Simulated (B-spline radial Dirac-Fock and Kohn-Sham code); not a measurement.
**Neutral rutherfordium: differential elastic cross section for electrons at 5.75 keV**

Model: relativistic (Dirac) partial waves in the static field of the Dirac-Fock atom with Furness-McCarthy exchange, without polarisation or absorption potentials. Program: a radial atomic solver.

```
θ (°)  dσ/dΩ (a₀²/sr)  Sherman function
    0             408             0.000
   10            5.97             0.003
   20           0.881            -0.012
   30           0.296            -0.019
   40           0.137             0.053
   50          0.0727             0.109
   60          0.0419            -0.006
   70          0.0306            -0.221
   80          0.0297            -0.216
   90          0.0304            -0.025
  100          0.0265             0.197
  110          0.0174             0.421
  120         0.00831             0.523
  130         0.00746            -0.256
  140          0.0210            -0.395
  150          0.0485            -0.245
  160          0.0821            -0.138
  170           0.110            -0.062
  180           0.120             0.000
```

The total elastic cross section is 5.28 a₀², the first transport cross section 0.468 a₀² and the second, weighted with (3/2) sin²θ, 0.582 a₀². The mean deflection is ⟨1 − cos θ⟩ = 0.0886, and 3.3 % of the collisions scatter beyond 90°.

On this grid of angles the cross section has minima near 80°, 130°.

Values without a named source are computed, but for edge energies of neutral atoms, which are taken from tables.
